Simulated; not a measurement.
Consider the substitution at a C–C bond: `C[CH](C)[Mg][OH]` + `B1CN1` → `CN1BC1` + `C[CH2][Mg][OH]`.

Program: an electronic-structure code. Geometries: PBE0-D4/def2-TZVP. ΔE: electronic, gas phase. CCSD(T)/CBS is the MP2 limit (def2-TZVPP, def2-QZVPP) plus CCSD(T) − MP2 in def2-TZVPP, frozen cores. This one scheme is used for every species. DFT in def2-TZVPP. For Mg outer-core shells are correlated without core-valence functions, which leaves a few kJ/mol of doubt a bond. Each species was taken in one conformer, which may not be the lowest.

`C[CH](C)[Mg][OH]`:

Cartesian coordinates in Å:
```
C 0.062 1.509 -0.525
C 0.275 -0.002 -0.457
C 1.522 -0.328 0.363
Mg -1.435 -1.045 0.196
O -2.868 -1.924 0.733
H -0.769 1.789 -1.179
H -0.145 1.938 0.462
H 0.957 2.024 -0.905
H 0.453 -0.357 -1.482
H 1.761 -1.396 0.362
H 1.415 -0.024 1.411
H 2.407 0.200 -0.022
H -3.635 -2.383 1.044
```

`B1CN1`:

```xyz
7

B    -0.037   -0.502   -0.812
C    -0.557    0.261    0.448
N     0.838    0.050    0.043
H    -0.148   -1.122   -1.813
H    -0.936    1.280    0.381
H    -0.893   -0.271    1.338
H     1.733    0.304    0.415
```

`CN1BC1`:

Z-matrix (Å, degrees):
```
C
N 1 1.421
H 1 1.095 2 110.8
H 1 1.095 2 110.8 3 119.7
H 1 1.092 2 109.9 3 -120.2
B 2 1.340 1 158.4 3 119.9
C 2 1.465 1 134.1 3 -59.8
H 6 1.184 2 144.8 1 0.2
H 7 1.092 2 116.4 1 -69.0
H 7 1.092 2 116.4 1 68.8
```

`C[CH2][Mg][OH]`:

Cartesian coordinates in Å:
```
C 0.914 -1.252 -0.374
C -0.491 -0.652 -0.297
Mg -0.634 1.306 0.424
O -0.761 2.958 1.030
H 1.400 -1.289 0.605
H 0.909 -2.279 -0.760
H 1.572 -0.675 -1.030
H -0.959 -0.677 -1.289
H -1.130 -1.285 0.332
H -0.821 3.844 1.358
```

Is it downhill or uphill in electronic energy at CCSD(T)/CBS, and by how much? (An estimate is asked.)

The program gave: Nearly level: ΔE = +2.4 kJ/mol.

What do these levels give: PBE-D4, revPBE-D4, r2SCANh-D4, CAM-B3LYP-D4, ωB97X-V, LC-ωPBE? (Estimate.)

The calculation gave: PBE-D4 -2.3, revPBE-D4 -2.4, r2SCANh-D4 -1.0, CAM-B3LYP-D4 -3.2, ωB97X-V -0.8, LC-ωPBE -0.9 kJ/mol.

Largest T1 diagnostic among the species: 0.013.

Leaving LDA and LC-ωPBE aside and taking each functional with its dispersion term where it has one, the values, not all of them listed here, spread over 6.3 kJ/mol, from BLYP-D4 to ωB97M-V. At CCSD(T), def2-SVP lies −3.5 kJ/mol from the extrapolated value and def2-TZVPP −0.6 kJ/mol.

Wall times of runs on species here (7 to 13 atoms): revPBE-D4/def2-TZVPP single point (4 runs), 0.86 to 1.9 s each on 2 to 4 threads; PBE0-D4/def2-TZVPP single point (4 runs), 1.1 to 2.5 s each on 2 to 4 threads; B3LYP-D4/def2-TZVPP single point (4 runs), 1.2 to 4.1 s each on 2 to 4 threads; B97M-V/def2-TZVPP single point (4 runs), 2.5 to 8.5 s each on 2 to 4 threads; MP2/def2-QZVPP single point (3 runs), 11 to 23 s each on 2 to 4 threads; CCSD(T)/def2-QZVPP single point, 8.6 min on 2 threads. They ran on various Arm Neoverse and Intel Xeon processors (where recorded). Some hosts were shared, and the program was a development build.
